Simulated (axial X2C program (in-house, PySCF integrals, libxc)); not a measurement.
# Spin–orbit effects down a group: molecules with Si, HF

Calculated with an in-house relativistic program for diatomic molecules, spin-free (one-electron X2C) or two-component (2c: spin–orbit coupling with atomic mean-field Coulomb and Gaunt terms, which also bring small scalar terms), in Dyall basis sets with cores contracted in-house; open shells are unrestricted.

Basis sets: Cs dyall-cv3z, Fr dyall-cv3z, H dyall-v3z, K dyall-cv3z, Li dyall-cv3z, Na dyall-v3z, Rb dyall-cv3z, Si dyall-v3z.

```json
{"molecule": "SiH", "spin-free state": "M_S = 1/2, Λ = 1", "Re (Å)": "1.518", "ωe (cm⁻¹)": "2123.7", "De (eV)": "2.16", "2c state": "Ω = 1/2", "Re 2c (Å)": "1.518", "ωe 2c (cm⁻¹)": "2123.0", "De 2c (eV)": "2.16"}
{"molecule": "LiSi", "spin-free state": "M_S = 3/2, Λ = 0", "Re (Å)": "2.393", "ωe (cm⁻¹)": "445.6", "De (eV)": "1.27", "2c state": "Ω = 3/2", "Re 2c (Å)": "2.393", "ωe 2c (cm⁻¹)": "445.5", "De 2c (eV)": "1.26"}
{"molecule": "NaSi", "spin-free state": "M_S = 3/2, Λ = 0", "Re (Å)": "2.739", "ωe (cm⁻¹)": "256.0", "De (eV)": "0.92", "2c state": "Ω = 3/2", "Re 2c (Å)": "2.739", "ωe 2c (cm⁻¹)": "255.9", "De 2c (eV)": "0.92"}
{"molecule": "KSi", "spin-free state": "M_S = 3/2, Λ = 0", "Re (Å)": "3.133", "ωe (cm⁻¹)": "198.7", "De (eV)": "1.11", "2c state": "Ω = 3/2", "Re 2c (Å)": "3.133", "ωe 2c (cm⁻¹)": "198.7", "De 2c (eV)": "1.11"}
{"molecule": "RbSi", "spin-free state": "M_S = 3/2, Λ = 0", "Re (Å)": "3.276", "ωe (cm⁻¹)": "167.8", "De (eV)": "1.14", "2c state": "Ω = 3/2", "Re 2c (Å)": "3.276", "ωe 2c (cm⁻¹)": "167.8", "De 2c (eV)": "1.14"}
{"molecule": "CsSi", "spin-free state": "M_S = 3/2, Λ = 0", "Re (Å)": "3.434", "ωe (cm⁻¹)": "153.5", "De (eV)": "1.27", "2c state": "Ω = 3/2", "Re 2c (Å)": "3.434", "ωe 2c (cm⁻¹)": "153.6", "De 2c (eV)": "1.27"}
{"molecule": "FrSi", "spin-free state": "M_S = 3/2, Λ = 0", "Re (Å)": "3.495", "ωe (cm⁻¹)": "146.7", "De (eV)": "1.13", "2c state": "Ω = 3/2", "Re 2c (Å)": "3.487", "ωe 2c (cm⁻¹)": "147.4", "De 2c (eV)": "1.13"}
```

Task: Work out the shifts from the spin-free to the two-component result.

Result: 

```
molecule  2c state  ΔRe (Å)  Δωe (cm⁻¹)  ΔDe (eV)
     SiH   Ω = 1/2    0.000        -0.7      0.00
    LiSi   Ω = 3/2    0.000        -0.1     -0.01
    NaSi   Ω = 3/2    0.000        -0.1      0.00
     KSi   Ω = 3/2    0.000         0.0      0.00
    RbSi   Ω = 3/2    0.000         0.0      0.00
    CsSi   Ω = 3/2    0.000         0.1      0.00
    FrSi   Ω = 3/2   -0.008         0.7      0.00
```

Shifts of one unit in the last digit are rounding.

Each entry is the lowest single determinant of a limited PBE0 search at one distance. De goes to single-determinant-based atoms at the same level (for ions the charge split of lowest energy) and is withheld (n/a) where an atom does not fit its ground term or J level. Main or longest-lived isotopes. One determinant is a doubtful description, or other states lie close, for LiSi, NaSi, KSi, RbSi, CsSi, FrSi; these need not be ground states, and all values refer to the states named. With several unpaired electrons the Ω given is that of one determinant, not necessarily of the lowest component. Some light 2c atoms are not at their ground J level, so De misses part of their lowering (0.04 eV or less).

Run times: 14 timed runs behind this (inputs of 2 atoms) took 0.5 to 18 s of wall time each (median 2.6 s), on one thread of various Arm Neoverse and Intel Xeon processors (where recorded). Some hosts were shared, so the times are rough.
